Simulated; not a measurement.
Values are calculated unless marked as measured or tabulated.
Exchange energies: the exact (Fock) value of the Kohn-Sham orbitals and density-functional approximations, in hartree. Species: Pa5+ [Rn]; K+ [Ar]; Tc [Kr] 4d5 5s2; Fr22+ [Kr] 4d10 4f14 5s2 5p3; Yb+ [Xe] 4f14 6s1. Level of theory: non-relativistic Kohn-Sham, PBE, spin-polarised, spherical densities, point nucleus (a radial shooting solver on a logarithmic mesh with Libxc functionals). Every spin shell is full or empty, so the densities are truly spherical. Functionals are evaluated on that one density, not self-consistently.

\begin{tabular}{lrrrrr}
functional & Pa5+ & K+ & Tc & Fr22+ & Yb+ \\ \hline
exact & -421.517 & -32.5514 & -124.292 & -375.685 & -275.707 \\
LDA & -406.14 & -30.103 & -117.90 & -361.25 & -265.24 \\
PBEsol & -414.11 & -31.460 & -121.35 & -368.86 & -271.19 \\
revPBE & -420.24 & -32.486 & -123.99 & -374.69 & -275.75 \\
RPBE & -420.36 & -32.527 & -124.06 & -374.82 & -275.86 \\
PW91 & -421.50 & -32.506 & -124.32 & -375.72 & -276.59 \\
OPTX & -429.89 & -32.587 & -125.63 & -383.00 & -281.21 \\
AM05 & -406.89 & -30.387 & -118.37 & -362.12 & -265.86 \\
SOGGA & -414.08 & -31.448 & -121.33 & -368.82 & -271.17 \\
B86b & -421.29 & -32.563 & -124.35 & -375.59 & -276.50 \\
G96 & -423.33 & -32.579 & -124.73 & -377.36 & -277.70 \\
revTPSS & -417.57 & -32.371 & -123.22 & -372.18 & -273.90 \\
MS2 & -418.52 & -32.553 & -123.67 & -373.05 & -274.59 \\
Tao-Mo & -417.84 & -32.473 & -123.38 & -372.43 & -274.12 \\
TASK & -414.05 & -31.604 & -121.39 & -368.94 & -270.81 \\
\end{tabular}

Time and hardware: 5 timed runs behind this took 0.12 to 0.28 s of wall time each (median 0.23 s), on one thread (processor not recorded).
